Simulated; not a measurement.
A set of 12 reactions (redistribution), with CCSD(T)/CBS values in kJ/mol:

```csv
reaction,ΔE
`N[SiH](F)[SiH2]O` + `F[SiH2]P[SiH3]` → `O[SiH2]P[SiH3]` + `N[SiH](F)[SiH2]F`,-4.0
`C[SiH2][Se]C#N` + `C[Se]C` → `C[SiH2][Se]C` + `C[Se]C#N`,4.0
`[CH3][V]([NH2])(=[O])[F]` + `COB(N)O` → `C[O][V]([CH3])([NH2])=[O]` + `NB(O)F`,16.2
`[BH2][GeH]([CH3])[CH3]` + `OCBF` → `[BH2][GeH]([CH3])[F]` + `CBCO`,61.4
`N=C(N)[Se][SiH3]` + `ClB[TeH]` → `[SiH3][Se]BCl` + `N=C(N)[TeH]`,-14.7
`[F][In]([Br])[Br]` + `OCSC[SiH3]` → `[OH][In]([Br])[Br]` + `FCSC[SiH3]`,28.1
`O[SiH2]C(F)Br` + `[NH2][GeH2][CH2]Cl` → `FC([SiH3])Br` + `[NH2][GeH]([OH])[CH2]Cl`,45.9
`N[SiH](O)[SiH2]F` + `C[SiH](O)[GeH2][OH]` → `C[SiH2][SiH](N)O` + `[OH][GeH2][SiH](O)F`,-23.4
`[NH2][Ti]([NH2])([OH])[OH]` + `[O]=[Nb]([OH])([F])[F]` → `[NH2][Ti]([OH])([OH])[F]` + `[NH2][Nb](=[O])([OH])[F]`,-28.4
`[NH2][AlH][BH]F` + `O[SiH2][AsH2]` → `FB[AsH2]` + `[NH2][AlH][SiH2]O`,-16.8
`[OH][Zr]([OH])([OH])[F]` + `CBCl` → `[OH][Zr]([OH])([OH])[Cl]` + `CBF`,-39.8
`C[O][Al]1[CH2][O]1` + `[F][SnH2][SH]` → `[F][Al]1[CH2][O]1` + `C[O][SnH2][SH]`,-7.2
```

Program: an electronic-structure code. Geometries: PBE0-D4/def2-TZVP. ΔE: electronic, gas phase. CCSD(T)/CBS adds triple-zeta CCSD(T) − MP2 to the extrapolated MP2 energy (def2 sets, frozen cores). This one scheme is used for every species. DFT in def2-TZVPP. B3LYP here is the variant with VWN-RPA as its local correlation; programs differ in this. Elements past krypton have def2 core potentials. For As, Br, Ge, In, Nb, Se, Sn, Te, Ti, V, Zr outer-core shells are correlated without core-valence functions, which leaves a few kJ/mol of doubt a bond. Scalar relativity is left out up to krypton. One conformer a species, not always the lowest.

(1) Give the mean, mean absolute and largest difference (level minus CCSD(T)/CBS, kJ/mol) for: PBE-D4, r2SCAN-D4, PBE0-D4, B2PLYP, PBE, PBE0, B3LYP, HF/def2-TZVPP, MP2/def2-TZVPP, SCS-MP2/def2-TZVPP, CCSD/def2-TZVPP, CCSD(T)/def2-TZVPP, HF/def2-QZVPP, MP2/def2-QZVPP. (Best estimate.)

The largest T1 diagnostic in the set is 0.032, for `[CH3][V]([NH2])(=[O])[F]` (customary mark 0.02).

CCSD(T)/CBS is a level of theory with its own doubt, and the functionals carry their triple-zeta basis error, so these figures describe this set and don't rank the functionals.

## Answers

(1) Computed: 
```csv
level,mean,mean absolute,largest
PBE-D4,0.6,3.4,7.7
r2SCAN-D4,0.2,3.0,8.8
PBE0-D4,0.7,2.8,7.8
B2PLYP,0.0,1.6,7.3
PBE,0.5,3.9,8.9
PBE0,0.7,3.2,9.7
B3LYP,0.5,3.0,12.9
HF/def2-TZVPP,-0.1,5.8,16.6
MP2/def2-TZVPP,-0.7,2.0,4.9
SCS-MP2/def2-TZVPP,-0.4,1.0,-2.2
CCSD/def2-TZVPP,-0.2,1.7,4.3
CCSD(T)/def2-TZVPP,-0.5,1.7,3.8
HF/def2-QZVPP,0.2,6.3,17.5
MP2/def2-QZVPP,-0.3,1.1,-4.4
```

Wall-clock times of runs on species here (4 to 14 atoms): PBE-D4/def2-TZVPP single point (48 runs), 1.4 to 11 s each on 2 to 4 threads, plus one NVIDIA H100 GPU for 2 of the runs; r2SCAN-D4/def2-TZVPP single point (48 runs), 2.3 to 17 s each on 2 to 4 threads, plus one NVIDIA H100 GPU for 2 of the runs; PBE0-D4/def2-TZVP relaxation (48 runs), 9 s to 3.5 min each on 2 to 4 threads, plus one NVIDIA H100 GPU for 4 of the runs; PBE0-D4/def2-TZVP vibrational analysis (30 runs), 45 s to 3.6 min each on 2 to 4 threads, plus one NVIDIA H100 GPU for one of the runs. They ran on various AMD EPYC, Arm Neoverse and Intel Xeon processors (where recorded). Some hosts and some GPUs were shared, and the program was a development build.
